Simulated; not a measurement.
A set of 12 reactions (redistribution), with CCSD(T)/CBS values in kJ/mol:

| reaction | ΔE |
| --- | --- |
| `[F][Zr]([F])([Cl])[Cl]` + `FC1=N[SiH]1Cl` → `[F][Zr]([Cl])([Cl])[Cl]` + `FC1=N[SiH]1F` | -25.6 |
| `O[CH2][SnH2][SH]` + `N[SiH2]OP` → `[PH2][SnH2][SH]` + `N[SiH2]OCO` | -24.6 |
| `FC[SiH2][SiH2]F` + `C[SiH2]S[SiH3]` → `C[SiH2][SiH2][SiH2]F` + `FCS[SiH3]` | 81.7 |
| `[SiH3][NH][GaH][SiH3]` + `B[SiH2]C` → `[CH3][GaH][SiH3]` + `B[SiH2]N[SiH3]` | 24.1 |
| `[CH3][AlH][O][SiH](F)F` + `O[SiH3]` → `[CH3][AlH2]` + `O[SiH2]O[SiH](F)F` | 46.3 |
| `O[SiH](O)N[SiH](F)F` + `[SiH3][GeH3]` → `O[SiH](O)[SiH3]` + `F[SiH](F)[NH][GeH3]` | 100.8 |
| `[CH3][In]([Cl])[SeH]` + `O[SiH2]O[SiH2]F` → `[CH3][In]([F])[SeH]` + `O[SiH2]O[SiH2]Cl` | 99.0 |
| `BC(C)O[SiH3]` + `C[C](F)(Cl)[GeH3]` → `B[C](F)(Cl)[GeH3]` + `CC(C)O[SiH3]` | -19.6 |
| `C[O][W](=[NH])(=[NH])[O]C` + `O[SiH2]N[SiH2]Cl` → `C[O][W](=[NH])(=[NH])[OH]` + `CO[SiH2]N[SiH2]Cl` | 4.8 |
| `C[O][In]([NH2])[F]` + `[F][Al]([SH])[Cl]` → `C[O][In]([NH2])[SH]` + `[F][Al]([F])[Cl]` | -96.9 |
| `[OH][Hf]([F])([F])[F]` + `CB[SiH2]N` → `[NH2][Hf]([F])([F])[F]` + `CB[SiH2]O` | 29.1 |
| `[SiH3]/N=[CH]\[GeH3]` + `C[SiH](S)Cl` → `C[SiH](Cl)[GeH3]` + `[SiH3]/N=C\S` | 38.0 |

Gas-phase electronic energies from the program, PBE0-D4/def2-TZVP geometries. CCSD(T)/CBS adds triple-zeta CCSD(T) − MP2 to the extrapolated MP2 energy (def2 sets, frozen cores). This one scheme is used for every species. Double bonds are as drawn, so ΔE can hold a change between cis and trans. DFT in def2-TZVPP. B3LYP here is the variant with VWN-RPA as its local correlation; programs differ in this. Elements past krypton have def2 core potentials. For Ga, Ge, Hf, In, Se, Sn, W, Zr outer-core shells are correlated without core-valence functions, which leaves a few kJ/mol of doubt a bond. Scalar relativity is left out up to krypton. Each species was taken in one conformer, which may not be the lowest. Close contacts that the SMILES don't draw, and that count in the energies: Cl···B 2.11 Å in `B[C](F)(Cl)[GeH3]`.

Q: Give the mean, mean absolute and largest difference (level minus CCSD(T)/CBS, kJ/mol) for: r2SCAN-D4, PBE0-D4, B3LYP-D4, ωB97X-V, ωB97M-V, r2SCAN, B3LYP, HF/def2-TZVPP, MP2/def2-TZVPP, CCSD/def2-TZVPP, CCSD(T)/def2-TZVPP, MP2/def2-QZVPP, MP2/CBS(def2), CCSD/CBS(def2). (Estimate.)

A: The calculation gave: 
```json
{"level": "r2SCAN-D4", "mean": "-1.8", "mean absolute": "5.1", "largest": "-13.8"}
{"level": "PBE0-D4", "mean": "-3.1", "mean absolute": "5.5", "largest": "-13.5"}
{"level": "B3LYP-D4", "mean": "-1.4", "mean absolute": "2.8", "largest": "-9.8"}
{"level": "ωB97X-V", "mean": "-0.3", "mean absolute": "4.2", "largest": "9.7"}
{"level": "ωB97M-V", "mean": "0.3", "mean absolute": "2.8", "largest": "6.7"}
{"level": "r2SCAN", "mean": "-1.7", "mean absolute": "5.1", "largest": "-14.0"}
{"level": "B3LYP", "mean": "-0.9", "mean absolute": "3.5", "largest": "-11.0"}
{"level": "HF/def2-TZVPP", "mean": "2.2", "mean absolute": "8.1", "largest": "21.0"}
{"level": "MP2/def2-TZVPP", "mean": "0.3", "mean absolute": "2.6", "largest": "-6.3"}
{"level": "CCSD/def2-TZVPP", "mean": "0.0", "mean absolute": "2.1", "largest": "7.0"}
{"level": "CCSD(T)/def2-TZVPP", "mean": "-0.7", "mean absolute": "1.8", "largest": "3.8"}
{"level": "MP2/def2-QZVPP", "mean": "0.7", "mean absolute": "2.4", "largest": "7.4"}
{"level": "MP2/CBS(def2)", "mean": "1.0", "mean absolute": "2.3", "largest": "8.2"}
{"level": "CCSD/CBS(def2)", "mean": "0.7", "mean absolute": "1.8", "largest": "5.6"}
```

The largest T1 diagnostic in the set is 0.020, for `C[O][W](=[NH])(=[NH])[OH]` (customary mark 0.02).

CCSD(T)/CBS is a level of theory with its own doubt, and the functionals carry their triple-zeta basis error, so these figures describe this set and don't rank the functionals.

Wall-clock times of runs on species here (4 to 15 atoms): PBE0-D4/def2-TZVPP single point (48 runs), 0.8 to 8.5 s each on 2 to 4 threads, plus one NVIDIA H100 GPU for 4 of the runs; B3LYP-D4/def2-TZVPP single point (48 runs), 1.2 to 13 s each on 2 to 4 threads, plus one NVIDIA H100 GPU for 4 of the runs; B97M-V/def2-TZVPP single point (36 runs), 2.5 to 19 s each on 2 to 4 threads, plus one NVIDIA H100 GPU for one of the runs; MP2/def2-QZVPP single point (45 runs), 4.3 to 43 s each on 2 to 4 threads, plus one NVIDIA H100 GPU for 6 of the runs; PBE0-D4/def2-TZVP relaxation (48 runs), 3.3 s to 4 min each on 2 to 4 threads, plus one NVIDIA H100 GPU for 7 of the runs; PBE0-D4/def2-TZVP vibrational analysis (36 runs), 12 s to 6.7 min each on 2 to 4 threads, plus one NVIDIA H100 GPU for 3 of the runs. They ran on various AMD EPYC, Arm Neoverse and Intel Xeon processors (where recorded). Some hosts and some GPUs were shared, so the times are rough. The program was a development build.
